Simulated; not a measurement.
A nudged elastic band was laid between two geometries of CH3BFS (7 atoms, charge 1, multiplicity 1).

These are results of RKS LDA/def2-SVP, not measurements.

```
movable images  : 7
climbing image  : yes
spring          : 5.0 eV/Å²
optimiser       : quadratic models (default)
start path      : IDPP
force threshold : 0.05 eV/Å
iteration limit : 60
end points      : relaxed
```

First end point:

```xyz
7
Properties=species:S:1:pos:R:3
C -0.543 1.205 -0.263
S 0.985 0.664 -0.120
B 0.656 -1.213 0.267
F -0.585 -1.538 0.311
H -0.707 2.280 -0.492
H -1.420 0.532 -0.138
H 1.614 -1.930 0.435
```

Last end point:

```xyz
7
Properties=species:S:1:pos:R:3
C -0.560 1.195 -0.259
S 0.974 0.670 -0.124
B 0.623 -1.194 0.260
F 1.670 -1.906 0.425
H -0.735 2.268 -0.486
H -1.436 0.519 -0.132
H -0.535 -1.552 0.316
```

Problem. What changes between the two ends?

Solution. No bond is made or broken. The dihedral C1–S2–B3–F4 goes from 0 to 180°.

Problem. What energy profile does the band end with?

Solution. The forces met the threshold. The highest image is number 4 of 0 to 8, 3.5 kcal/mol above the first end and 3.7 kcal/mol above the last; the last end lies 0.1 kcal/mol below the first. A vibrational analysis at the climbing image gives one clearly imaginary mode, 110i cm⁻¹: a first-order saddle point. Limits of this set-up: the dipole of an ion depends on the origin.

| image | path coordinate (Å) | energy (kcal/mol) | dihedral C1–S2–B3–F4 (°) |
| --- | --- | --- | --- |
| 0 | 0.00 | 0.0 | 0 |
| 1 | 0.47 | 0.5 | 22 |
| 2 | 0.95 | 1.7 | 44 |
| 3 | 1.42 | 3.0 | 66 |
| 4 | 1.89 | 3.5 | 88 |
| 5 | 2.39 | 3.0 | 111 |
| 6 | 2.88 | 1.7 | 133 |
| 7 | 3.37 | 0.4 | 156 |
| 8 | 3.86 | -0.1 | 180 |

Problem. What is the geometry of the highest image?

Solution. 
```xyz
7
Properties=species:S:1:pos:R:3
C -0.369 1.276 0.251
S 0.684 0.575 -0.766
B 0.447 -1.297 -0.295
F -0.477 -1.900 -0.941
H -0.445 2.385 0.221
H -1.011 0.724 0.971
H 1.171 -1.764 0.557
```

Problem. What are the harmonic wavenumbers there?

Solution. 110i, 171, 287, 503, 630, 779, 934, 970, 988, 1043, 1368, 1432, 2646, 3022, 3149 cm⁻¹.

Run time: 58 s on 1 thread of Arm Neoverse V1, with other jobs on the host, peak memory 0.15 GiB.
